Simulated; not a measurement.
Reactions of CH$_{8}$GeOSi (`C[SiH2][O][GeH3]`).

Calculated with an electronic-structure code (gas phase, PBE0-D4/def2-TZVP geometries, no zero-point term in ΔE). CCSD(T)/CBS is the MP2 limit (def2-TZVPP, def2-QZVPP) plus CCSD(T) − MP2 in def2-TZVPP, frozen cores. This one scheme is used for every species. Functionals use def2-TZVPP. For Ge, Se outer-core shells are correlated without core-valence functions, which leaves a few kJ/mol of doubt a bond. Scalar relativity is left out up to krypton. One conformer a species, not always the lowest.

| reaction | r2SCAN-D4 (kJ/mol) | HF/CBS(def2) (kJ/mol) | B2PLYP (kJ/mol) | CCSD(T)/CBS(def2) (kJ/mol) |
| --- | --- | --- | --- | --- |
| `C[SiH2][O][GeH3]` + `CC(F)S` → `CSC(C)F` + `[SiH3][O][GeH3]` | 55 | 52 | 54 | 53 |
| `C[SiH2][O][GeH3]` + `[CH3][GeH]([F])[Cl]` → `[SiH3][O][GeH3]` + `[CH3][Ge]([CH3])([F])[Cl]` | 4 | 3 | 2 | 0 |
| `C[SiH2][O][GeH3]` + `NBS` → `NB[S][GeH3]` + `C[SiH2]O` | -9 | 10 | -4 | -8 |
| `C[SiH2][O][GeH3]` + dimethylamine → `C[N](C)[GeH3]` + `C[SiH2]O` | 41 | 62 | 44 | 37 |
| `C[SiH2][O][GeH3]` + `C#C[SiH](F)OC` → `F[SiH2][O][GeH3]` + `C#C[SiH](C)OC` | -4 | -5 | -5 | -5 |
| `C[SiH2][O][GeH3]` + `CC(N)=O` → `C[SiH2]C(N)=O` + `C[O][GeH3]` | 196 | 222 | 199 | 201 |
| `C[SiH2][O][GeH3]` + `[SiH3][SeH]` → `[SiH3][Se][GeH3]` + `C[SiH2]O` | -27 | -8 | -21 | -26 |
| `C[SiH2][O][GeH3]` + `[NH2][GeH2][F]` → `[F][GeH2][NH][GeH3]` + `C[SiH2]O` | 33 | 42 | 33 | 28 |
| `C[SiH2][O][GeH3]` + `[SiH3]Cl` → `C[SiH2][SiH2]Cl` + `[OH][GeH3]` | 103 | 140 | 115 | 110 |
| `C[SiH2][O][GeH3]` + `N[SiH](O)F` → `O[SiH](F)[NH][GeH3]` + `C[SiH2]O` | 31 | 41 | 33 | 29 |

Largest T1 diagnostic: 0.015, for `C[SiH2]C(N)=O`.

Wall times of runs on species here (5 to 14 atoms): PBE0-D4/def2-TZVPP single point (26 runs), 0.4 to 8.5 s each on 2 to 4 threads, plus one NVIDIA H100 GPU for one of the runs; PBE0-D4/def2-TZVP vibrational analysis (24 runs), 11 s to 7.8 min each on 2 to 4 threads, plus one NVIDIA H100 GPU for 3 of the runs. They ran on various AMD EPYC, Arm Neoverse and Intel Xeon processors (where recorded). Some hosts and some GPUs were shared, and the program was a development build.
